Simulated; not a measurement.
Species: Ni V. Configuration: [Ar] 3d6. Calculated with a radial shooting solver on a logarithmic mesh with Libxc functionals: non-relativistic Kohn-Sham, TPSS, spin-unpolarised, spherical densities, point nucleus; meta-GGA in the generalised Kohn-Sham scheme.

Unscreened Slater integrals over Kohn-Sham orbitals (eV). Empty in this configuration: 4s.

\begin{tabular}{lr}
integral & value \\ \hline
F0(3d,3d) & 29.851 \\
F2(3d,3d) & 14.147 \\
F4(3d,3d) & 8.8690 \\
F0(3d,3p) & 30.910 \\
F2(3d,3p) & 14.847 \\
G1(3d,3p) & 18.223 \\
G3(3d,3p) & 11.187 \\
F0(3d,3s) & 31.353 \\
G2(3d,3s) & 13.891 \\
F0(3d,2p) & 40.880 \\
F2(3d,2p) & 8.3721 \\
G1(3d,2p) & 6.3761 \\
G3(3d,2p) & 3.6260 \\
F0(3d,4s) & 15.368 \\
G2(3d,4s) & 1.6808 \\
F0(3p,3p) & 32.288 \\
F2(3p,3p) & 16.235 \\
F0(3p,3s) & 32.746 \\
G1(3p,3s) & 21.741 \\
F0(3p,2p) & 43.729 \\
F2(3p,2p) & 8.8423 \\
G0(3p,2p) & 3.4124 \\
G2(3p,2p) & 3.5976 \\
F0(3p,4s) & 15.549 \\
G1(3p,4s) & 1.1973 \\
F0(3s,3s) & 33.250 \\
F0(3s,2p) & 44.190 \\
G1(3s,2p) & 3.6423 \\
F0(3s,4s) & 15.602 \\
G0(3s,4s) & 0.87427 \\
F0(2p,2p) & 114.71 \\
F2(2p,2p) & 54.196 \\
F0(2p,4s) & 16.994 \\
G1(2p,4s) & 0.48372 \\
F0(4s,4s) & 12.296 \\
\end{tabular}

Derived for the open shells (J is the average intra-shell exchange parameter used in DFT+U). 3d: Racah B = F2/49 - 5 F4/441 = 0.1882 eV, C = 35 F4/441 = 0.7039 eV, C/B = 3.74, F4/F2 = 0.627, J = (F2 + F4)/14 = 1.644 eV.

The run behind this needed 0.1 s (wall time) on one thread (processor not recorded).
